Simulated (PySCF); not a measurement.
SiGeH5F

The system: SiGeH5F, a small molecule; neutral, singlet. The structure, one conformer, was relaxed in the gas phase by PBE0-D3(BJ)/def2-SVP. No frequency run checks that it is a minimum.

SMILES: [F][GeH2][SiH3]

```
atom   x (Å)   y (Å)   z (Å)
 Ge1  -0.765  -0.713  -0.504
 Si2   0.886   0.717   0.451
  F3  -2.209  -0.533   0.472
  H4  -0.397  -2.208  -0.443
  H5  -1.173  -0.320  -1.937
  H6   0.450   2.140   0.339
  H7   2.168   0.528  -0.294
  H8   1.086   0.359   1.886
```

Shieldings: GIAO PBE0/pcSseg-2. Shifts are against computed references at the same level: H TMS (σ 31.24 ppm), Si TMS (σ 341.3 ppm). Core levels by delta-SCF with SCAN, pcX-2 on the ionised atom and pcseg-1 elsewhere, spin-free X2C (2p3/2 is the spin-free 2p value less a third of a first-order spin-orbit splitting); from the vacuum level, for chosen atoms.

**Question.** Give the NMR and core-level values of the distinct atoms.

**Answer.** 
| atoms | bonded to | σ (ppm) | δ (ppm) | core level (eV) |
| --- | --- | --- | --- | --- |
| Ge1 | 1 F + 1 Si + 2 H | 1332.7 | - | - |
| Si2 | 1 Ge + 3 H | 445.3 | -104.1 | 2p3/2 107.07 |
| F3 | 1 Ge | 453.3 | - | 1s 691.06 |
| H4 | 1 Ge | 25.45 | 5.80 | - |
| H5 | 1 Ge | 25.44 | 5.81 | - |
| H6 H7 H8 | 1 Si | 27.49 | 3.75 | - |

Values are those of this one static structure, with the three H of a rotating XH3 group averaged; atoms that internal rotation interchanges would show their mean in an NMR spectrum.

**Question.** By CAM-B3LYP/def2-SVPD (TDDFT singlets, Tamm-Dancoff triplets, ionisation by delta-SCF), where does absorption start, and what does vertical ionisation take?

**Answer.** The lowest singlet lies at 6.49 eV (f 0.008), the strongest of the first 6 at 7.98 eV (f 0.388), the lowest triplet at 5.82 eV; vertical ionisation takes 10.73 eV.

Shieldings and excitations lack spin-orbit coupling, which matters at and next to atoms heavier than Zn.

Time and hardware: 3 timed runs behind this (inputs of 8 atoms) took 13 to 40 s of wall time each, on one thread of Arm Neoverse N1. Of these: PBE0/pcSseg-2 NMR shielding, 29 s; TDDFT CAM-B3LYP/def2-SVPD, 40 s. Each time covers all that its run computed. The hosts were shared with other jobs.
